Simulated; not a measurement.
C₂H₆AuClS, charge +1, doublet, geometry from GFN2-xTB (such geometries of metal compounds can be far from the true shape) (the multiplicity is a formal guess) (core potentials on Au).

The program was given this input:
Input:
```yaml
crystal:
  periodic: [false, false, false]
  atoms:
    - {symbol: Au, position_ang: [0.23980938, -0.44350797, -0.06556171]}
    - {symbol: Cl, position_ang: [2.43196466, -0.81483368, 0.44193089]}
    - {symbol: C, position_ang: [-1.37899306, 2.30414288, -1.20320327]}
    - {symbol: S, position_ang: [-1.80732456, 0.81928023, -0.26419011]}
    - {symbol: C, position_ang: [-2.10607865, 1.53041251, 1.37137327]}
    - {symbol: H, position_ang: [-0.56592812, 2.84198638, -0.72392865]}
    - {symbol: H, position_ang: [-2.26303264, 2.93677054, -1.25747208]}
    - {symbol: H, position_ang: [-1.09393932, 1.99932227, -2.20596421]}
    - {symbol: H, position_ang: [-1.25052427, 2.11347128, 1.70019473]}
    - {symbol: H, position_ang: [-2.29971917, 0.71618792, 2.06364664]}
    - {symbol: H, position_ang: [-2.98757391, 2.16574771, 1.30809516]}
basis:
  gaussian:
    orbitals: def2-SV_P_.json
hamiltonian:
  xc: hf
total_charge: 1
magnetization: {spin_polarized: true, initial_magnetization: 1}
```
The basis file holds def2-SV(P) in the JSON format of the Basis Set Exchange.

Question: What is the computed total energy (HF/def2-SV(P))?

Answer: -1070.4526 Eh

Question: Estimate the number of basis functions that HF/def2-SV(P) returns for this input.

Answer: 101

Question: What is the computed <S^2> (HF/def2-SV(P))?

Answer: 0.759
